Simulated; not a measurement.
Effect of the nuclear size on the bohrium ion Bh+, [Rn] 5f14 6d4 7s2. Method: Dirac Kohn-Sham, PBE, spin-unpolarised, spherical densities, finite nucleus; open shells are shared between the two j in proportion to 2j + 1; Fermi nuclear charge, rms radius 5.97 fm; computed with a radial shooting solver on a logarithmic mesh with Libxc functionals. The rms radius is varied about that value; shifts are against it.

rms radius (fm)	total energy shift (eV)	density at nucleus (e/bohr^3)	1s1/2 shift (meV)	2s1/2 shift (meV)	6s1/2 shift (meV)	6p1/2 shift (meV)	7s1/2 shift (meV)	6d5/2 shift (meV)	7p1/2 (empty) shift (meV)
4.9997	-493	2.598e+07	-180000	-36100	-151	-10.5	-16.0	7.58	1.56
5.6627	-159	2.345e+07	-58000	-11600	-48.7	-3.40	-5.16	2.45	0.500
5.9733	0	2.244e+07	0.000	0.000	0.000	0.000	0.000	0.000	0.000
6.3795	210	2.126e+07	76700	15400	64.3	4.52	6.81	-3.23	-0.658
7.168	625	1.931e+07	228000	45600	191	13.5	20.2	-9.61	-1.95

Slopes of the eigenvalues against <r^2> in GHz/fm^2, as finite differences over the two radii next to the reference (eigenvalue slopes, not the field-shift constants of lines): 1s1/2 3780000, 2s1/2 756000, 6s1/2 3170, 6p1/2 222, 7s1/2 335, 6d5/2 -159, 7p1/2 (empty) -32.4.

Timing: 5 timed runs behind this took 0.33 to 0.34 s of wall time each (median 0.34 s), on one thread (processor not recorded).
